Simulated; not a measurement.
No V, configuration [Xe] 4f14 5d10 5f12.25 6s1.75 6p6 (fractional occupations, a model configuration).

Calculated with a radial shooting solver on a logarithmic mesh with Libxc functionals: Dirac Kohn-Sham, AM05, spin-unpolarised, spherical densities, finite nucleus; open shells fill j = l - 1/2 first; Fermi nuclear charge, rms radius 5.9 fm (estimated from 0.836 A^(1/3) + 0.57 fm).

Energy parts (eV):
part                       energy
total                  -999723.21
kinetic                1305284.65
electron-nucleus      -2652507.50
Hartree                 362866.10
exchange-correlation    -15366.46

Orbitals (lengths in bohr, moments of r in powers of bohr; r(max) is where P^2 peaks):
orbital  occ.  eigenvalue (eV)    r(max)      <r>
1s1/2       2        -149417.7  0.006641  0.01163
2s1/2       2        -29107.89   0.04116  0.04787
2p1/2       2        -28226.80   0.02832  0.03806
2p3/2       4        -21748.48   0.03865  0.04975
3s1/2       2        -7613.654    0.1170   0.1254
3p1/2       2        -7197.854    0.1074   0.1169
3p3/2       4        -5665.566    0.1277   0.1378
3d3/2       4        -5010.348   0.09729   0.1180
3d5/2       6        -4720.431    0.1025   0.1240
4s1/2       2        -2083.069    0.2593   0.2702
4p1/2       2        -1887.346    0.2541   0.2666
4p3/2       4        -1467.425    0.2922   0.3062
4d3/2       4        -1158.558    0.2785   0.2992
4d5/2       6        -1084.876    0.2889   0.3104
4f5/2       6        -677.4915    0.2398   0.2921
4f7/2       8        -656.7722    0.2443   0.2974
5s1/2       2        -519.1428    0.5247   0.5459
5p1/2       2        -436.8331    0.5339   0.5605
5p3/2       4        -325.5111    0.6091   0.6430
5d3/2       4        -204.9797    0.6416   0.6984
5d5/2       6        -188.5727    0.6649   0.7260
5f5/2       6         -54.6829    0.7704   0.9659
5f7/2    6.25         -52.1021    0.7865   0.9925
6s1/2    1.75        -109.8056     1.089    1.182
6p1/2       2         -84.1372     1.169    1.294
6p3/2       4         -65.2183     1.373    1.527
6d3/2       0         -36.4621     1.731    2.008
6d5/2       0         -34.8541     1.809    2.093
7s1/2       0         -34.7493     2.461    2.648
7p1/2       0         -28.1323     2.784    3.000
7p3/2       0         -24.4942     3.208    3.408

The highest occupied level is 5f7/2 at -52.102 eV. The density falls to 0.001 e/bohr^3 at r = 3.11 bohr. Summed over all electrons, <r^2> = 43.59 bohr^2, which gives a Langevin (diamagnetic) susceptibility term of -34.5 x 10^-6 cm^3/mol. The electron density at the nucleus is 1.445e+07 e/bohr^3.

Time and hardware: the run behind this needed 0.28 s (wall time) on one thread (processor not recorded).
